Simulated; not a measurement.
Harmonic frequencies (cm⁻¹) at PBE0-D4/def2-TZVP from the program: 63, 76, 249, 531, 554, 625, 727, 1003, 1052, 1233, 1438, 2024, 2032, 2499, 2575.

Task: Which molecule is it?
A. `O[BH][GaH2]`
B. `[BH2][GaH][OH]`
C. `B[O][GaH2]`
D. `O/C=N/BF`

Result: C.

Wall-clock times of runs on species here: PBE0-D4/def2-TZVP vibrational analysis (4 runs), 55 s to 2.5 min each. They ran on 2 threads of various Arm Neoverse and Intel Xeon processors. Shared hosts; development build.
